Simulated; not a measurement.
Computed with an electronic-structure code on PBE0-D4/def2-TZVP structures; ΔE is electronic, products minus reactants. CCSD(T)/CBS adds triple-zeta CCSD(T) − MP2 to the extrapolated MP2 energy (def2 sets, frozen cores). DFT in def2-TZVPP. HSE06 is defined as in plane-wave codes. One conformer a species, not always the lowest.

Consider the ligand exchange at a B–O bond: `FC(F)(F)OB(Cl)Cl` + `OCC(F)(F)F` → `FC(F)(F)COB(Cl)Cl` + `OC(F)(F)F`.

**Question.** Is it downhill or uphill in electronic energy at CCSD(T)/CBS, and by how much? (Estimate.)

**Answer.** The program gave: Downhill: ΔE = -6.2 kcal/mol.

**Question.** What do these levels give: LDA (SPW92), r2SCANh-D4, revPBE, HSE06, MP2/def2-QZVPP, HF/CBS(def2)? (Best estimate.)

**Answer.** The program gave: LDA (SPW92) -6.6, r2SCANh-D4 -6.1, revPBE -6.0, HSE06 -6.2, MP2/def2-QZVPP -6.6, HF/CBS(def2) -5.9 kcal/mol.

**Question.** What do rigid-rotor, harmonic-oscillator terms from PBE0-D4/def2-TZVP frequencies (298.15 K, 1 bar) make of the CCSD(T)/CBS value? (An estimate is asked.)

**Answer.** Computed: ΔZPE = +0.1 kcal/mol, ΔH = -6.1 kcal/mol, ΔS = 5 J/(mol·K), ΔG = -6.5 kcal/mol. Modes under 50 cm⁻¹ make the entropy rough.

Largest T1 diagnostic among the species: 0.012.

At CCSD(T), def2-SVP lies −1.1 kcal/mol from the extrapolated value and def2-TZVPP −0.2 kcal/mol. Leaving LDA and LC-ωPBE aside and taking each functional with its dispersion term where it has one, the values, not all of them listed here, spread over 0.6 kcal/mol, from PBE-QIDH to B97M-V.

Wall times of runs on species here (6 to 11 atoms): PBE0-D4/def2-TZVPP single point (4 runs), 0.8 to 12 s each on 2 to 4 threads, plus one NVIDIA H100 GPU for one of the runs; PBE0-D4/def2-TZVP vibrational analysis (4 runs), 39 s to 4.4 min each on 2 to 4 threads, plus one NVIDIA H100 GPU for one of the runs. They ran on various AMD EPYC and Arm Neoverse processors (where recorded). Some hosts and some GPUs were shared with other jobs. The program was a development build.
